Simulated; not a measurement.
Neutral protactinium, 91 electrons, occupied as [Rn] 5f2 7s2 7d1 (not the ground configuration).

All-electron calculation, scalar-relativistic Kohn-Sham, PBE, spin-polarised, spherical densities, finite nucleus; open shells are filled with parallel spins first (spin-orbit coupling, left out, can overturn this in heavy ions); Fermi nuclear charge, rms radius 5.6995 fm. Program: a radial shooting solver on a logarithmic mesh with Libxc functionals.

Energy parts (eV):
part                       energy
total                  -739890.31
kinetic                 865190.79
electron-nucleus      -1868166.86
Hartree                 275666.59
exchange-correlation    -12580.84

Orbitals (lengths in bohr, moments of r in powers of bohr; <r^-3> diverges for s and p1/2; r(max) is where P^2 peaks; r(90%) holds 90 % of the orbital's charge):
1s up: occ. 1; eigenvalue (eV) -112892.9; r(max) 0.008291; r(90%) 0.0257
1s down: occ. 1; eigenvalue (eV) -112892.9; r(max) 0.008291; r(90%) 0.0257
2s up: occ. 1; eigenvalue (eV) -21026.08; r(max) 0.04913; r(90%) 0.0910
2s down: occ. 1; eigenvalue (eV) -21026.08; r(max) 0.04913; r(90%) 0.0910
2p up: occ. 3; eigenvalue (eV) -17546.04; r(max) 0.04184; r(90%) 0.0885; <r^-3> 45340
2p down: occ. 3; eigenvalue (eV) -17546.04; r(max) 0.04184; r(90%) 0.0885; <r^-3> 45340
3s up: occ. 1; eigenvalue (eV) -5291.839; r(max) 0.1390; r(90%) 0.221
3s down: occ. 1; eigenvalue (eV) -5291.686; r(max) 0.1390; r(90%) 0.221
3p up: occ. 3; eigenvalue (eV) -4322.395; r(max) 0.1414; r(90%) 0.231; <r^-3> 10950
3p down: occ. 3; eigenvalue (eV) -4322.237; r(max) 0.1414; r(90%) 0.231; <r^-3> 10950
3d up: occ. 5; eigenvalue (eV) -3464.034; r(max) 0.1156; r(90%) 0.217; <r^-3> 1229
3d down: occ. 5; eigenvalue (eV) -3463.912; r(max) 0.1155; r(90%) 0.217; <r^-3> 1229
4s up: occ. 1; eigenvalue (eV) -1341.514; r(max) 0.3097; r(90%) 0.466
4s down: occ. 1; eigenvalue (eV) -1341.412; r(max) 0.3097; r(90%) 0.466
4p up: occ. 3; eigenvalue (eV) -1024.482; r(max) 0.3304; r(90%) 0.506; <r^-3> 2860
4p down: occ. 3; eigenvalue (eV) -1024.397; r(max) 0.3304; r(90%) 0.506; <r^-3> 2860
4d up: occ. 5; eigenvalue (eV) -699.5722; r(max) 0.3337; r(90%) 0.539; <r^-3> 291.9
4d down: occ. 5; eigenvalue (eV) -699.4812; r(max) 0.3337; r(90%) 0.539; <r^-3> 291.8
4f up: occ. 7; eigenvalue (eV) -353.4297; r(max) 0.2908; r(90%) 0.562; <r^-3> 64.74
4f down: occ. 7; eigenvalue (eV) -353.2827; r(max) 0.2908; r(90%) 0.562; <r^-3> 64.74
5s up: occ. 1; eigenvalue (eV) -298.8982; r(max) 0.6466; r(90%) 0.963
5s down: occ. 1; eigenvalue (eV) -298.3747; r(max) 0.6463; r(90%) 0.962
5p up: occ. 3; eigenvalue (eV) -201.7318; r(max) 0.7182; r(90%) 1.09; <r^-3> 662.8
5p down: occ. 3; eigenvalue (eV) -201.0085; r(max) 0.7177; r(90%) 1.09; <r^-3> 665.4
5d up: occ. 5; eigenvalue (eV) -98.0515; r(max) 0.8157; r(90%) 1.32; <r^-3> 54.45
5d down: occ. 5; eigenvalue (eV) -97.0886; r(max) 0.8145; r(90%) 1.32; <r^-3> 54.76
5f up: occ. 2; eigenvalue (eV) -7.2480; r(max) 1.112; r(90%) 2.51; <r^-3> 4.804
5f down: occ. 0; eigenvalue (eV) -6.1950; r(max) 1.110; r(90%) 2.59; <r^-3> 4.724
6s up: occ. 1; eigenvalue (eV) -50.6586; r(max) 1.384; r(90%) 2.14
6s down: occ. 1; eigenvalue (eV) -49.5093; r(max) 1.385; r(90%) 2.14
6p up: occ. 3; eigenvalue (eV) -27.2525; r(max) 1.648; r(90%) 2.65; <r^-3> 108.3
6p down: occ. 3; eigenvalue (eV) -26.3192; r(max) 1.653; r(90%) 2.68; <r^-3> 106.2
7s up: occ. 1; eigenvalue (eV) -7.1752; r(max) 3.362; r(90%) 5.40
7s down: occ. 1; eigenvalue (eV) -6.9165; r(max) 3.398; r(90%) 5.49
7d up: occ. 1; eigenvalue (eV) -0.8087; r(max) 10.20; r(90%) 15.7; <r^-3> 0.1904

The highest occupied level is 7d up at -0.809 eV. The configuration is held as typed, so some empty levels lie below it. The electron density at the nucleus is 6.298e+06 e/bohr^3 (large components only). The spin density at the nucleus is -0.49 e/bohr^3 (1s 0.03, 2s -0.37, 3s -3.34, 4s 3.32, 5s -16.11, 6s 9.84, 7s 6.13). Spin moment in Bohr magnetons: 3. The density falls to 0.001 e/bohr^3 at r = 5.08 bohr. Summed over all electrons, <r^2> = 221.5 bohr^2, which gives a Langevin (diamagnetic) susceptibility term of -175 x 10^-6 cm^3/mol.

Cost: the calculation behind this took 0.58 s of wall time on one thread (processor not recorded).
